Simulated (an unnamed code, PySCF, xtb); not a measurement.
Gas-phase reaction R1 → P1 + P2 + P3, each structure at its B3LYP-D3(BJ)/def2-SVP stationary point, reached from a drawn start (curvature not checked).
R1, H9NO5Si (SMILES N[Si](O)(O)O.O.O) (charge 0, multiplicity 1, Z-matrix in Å and degrees):
```
Si
O 1 1.6483
H 2 0.9777 1 111.11
O 1 1.6513 2 112.40 3 153.79
H 4 0.9648 1 115.53 2 -71.82
O 1 1.6566 2 110.91 3 30.62
H 6 0.9767 1 110.75 2 -22.39
N 1 1.7576 2 107.15 3 -88.69
H 8 1.0202 1 112.94 2 -40.30
H 8 1.0203 9 107.94 1 128.55
O 3 1.8897 2 147.23 1 2.10
H 11 0.9649 3 132.09 2 -171.72
H 11 0.9996 12 107.09 3 129.24
O 13 1.6743 11 161.79 12 155.96
H 14 0.9685 13 102.70 11 -58.62
H 14 0.9974 15 101.98 13 -105.07
```
P1: H4O4Si (SMILES O[Si](O)(O)O), charge 0, multiplicity 1.
P2, NH3 (SMILES N) (charge 0, multiplicity 1, Z-matrix in Å and degrees):
```
N
H 1 1.0226
H 1 1.0226 2 105.12
H 1 1.0226 2 105.12 3 -110.67
```
P3: H2O (SMILES O), charge 0, multiplicity 1.

```json
[
 {"level": "GFN1-xTB", "reaction energy (kcal/mol)": "-13.23"},
 {"level": "GFN2-xTB", "reaction energy (kcal/mol)": "3.16"},
 {"level": "HF/aug-cc-pV(D+d)Z", "reaction energy (kcal/mol)": "-3.32"},
 {"level": "HF/aug-cc-pV(T+d)Z", "reaction energy (kcal/mol)": "-7.14"},
 {"level": "HF/aug-cc-pV(Q+d)Z", "reaction energy (kcal/mol)": "-7.67"},
 {"level": "SVWN5/def2-TZVPPD", "reaction energy (kcal/mol)": "25.86"},
 {"level": "PBE/def2-TZVPPD", "reaction energy (kcal/mol)": "8.60"},
 {"level": "PBE-D3(BJ)/def2-TZVPPD", "reaction energy (kcal/mol)": "12.33"},
 {"level": "PBE-D4/def2-TZVPPD", "reaction energy (kcal/mol)": "12.30"},
 {"level": "BLYP/def2-TZVPPD", "reaction energy (kcal/mol)": "2.01"},
 {"level": "BLYP-D3(BJ)/def2-TZVPPD", "reaction energy (kcal/mol)": "9.37"},
 {"level": "BLYP-D4/def2-TZVPPD", "reaction energy (kcal/mol)": "9.59"},
 {"level": "r2SCAN/def2-TZVPPD", "reaction energy (kcal/mol)": "9.12"},
 {"level": "r2SCAN-D3(BJ)/def2-TZVPPD", "reaction energy (kcal/mol)": "10.37"},
 {"level": "r2SCAN-D4/def2-TZVPPD", "reaction energy (kcal/mol)": "10.23"},
 {"level": "B3LYP/def2-TZVPPD", "reaction energy (kcal/mol)": "3.36"},
 {"level": "B3LYP-D3(BJ)/def2-TZVPPD", "reaction energy (kcal/mol)": "9.40"},
 {"level": "B3LYP-D4/def2-TZVPPD", "reaction energy (kcal/mol)": "9.09"},
 {"level": "PBE0/def2-TZVPPD", "reaction energy (kcal/mol)": "7.40"},
 {"level": "PBE0-D3(BJ)/def2-TZVPPD", "reaction energy (kcal/mol)": "10.73"},
 {"level": "PBE0-D4/def2-TZVPPD", "reaction energy (kcal/mol)": "10.64"},
 {"level": "M06-2X/def2-TZVPPD", "reaction energy (kcal/mol)": "9.31"},
 {"level": "wB97X-V/def2-TZVPPD", "reaction energy (kcal/mol)": "8.01"},
 {"level": "wB97M-V/def2-TZVPPD", "reaction energy (kcal/mol)": "8.41"},
 {"level": "MP2/aug-cc-pV(D+d)Z", "reaction energy (kcal/mol)": "11.72"},
 {"level": "MP2/aug-cc-pV(T+d)Z", "reaction energy (kcal/mol)": "9.09"},
 {"level": "MP2/aug-cc-pV(Q+d)Z", "reaction energy (kcal/mol)": "8.37"},
 {"level": "SCS-MP2/aug-cc-pV(D+d)Z", "reaction energy (kcal/mol)": "8.20"},
 {"level": "SCS-MP2/aug-cc-pV(T+d)Z", "reaction energy (kcal/mol)": "5.47"},
 {"level": "SCS-MP2/aug-cc-pV(Q+d)Z", "reaction energy (kcal/mol)": "4.68"},
 {"level": "CCSD/aug-cc-pV(D+d)Z", "reaction energy (kcal/mol)": "8.78"},
 {"level": "CCSD(T)/aug-cc-pV(D+d)Z", "reaction energy (kcal/mol)": "11.22"}
]
```

P less R. No zero-point or thermal terms. One arrangement of each flexible species, with no search for the lowest. No counterpoise correction.

Correlated levels freeze the cores.

Programs: unnamed code (Gaussian orbitals); PySCF for M06-2X and the D3/D4 terms; xtb for the GFN methods. No computed number here is a measurement.

The unnamed code is a first-principles code.
